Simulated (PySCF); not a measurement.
Radial density of Lr⁷⁹⁺ (lawrencium, charge +79)

B97-3, [Ar] 3d6, high-spin 5D determinant. Calculation: PySCF 2.14, in an even-tempered Gaussian basis (16 s from 29 bohr⁻², ratio 2.5; 13 p from 37 bohr⁻², ratio 2.5; 7 d from 37 bohr⁻², ratio 2.5; 4 f from 140 bohr⁻², ratio 2.7; 3 g from 210 bohr⁻², ratio 2.7); scalar relativity by spin-free X2C-1e.

```csv
r (bohr),4πr²ρ (e/bohr),4πr²(ρα − ρβ)
0.0158,131.6,0.1971
0.0266,182.3,1.8644
0.0447,176.1,11.3123
0.0752,120.4,33.3290
0.126,122.9,29.9726
0.213,15.92,3.7483
0.358,0.1085,0.0296
```

Densities and radii are taken from the X2C orbitals without a picture-change correction, which distorts them close to the nucleus.

Spin-orbit coupling is strong in this species (close to jj coupling), so the high-spin LS determinant is a model state, not a physical level.
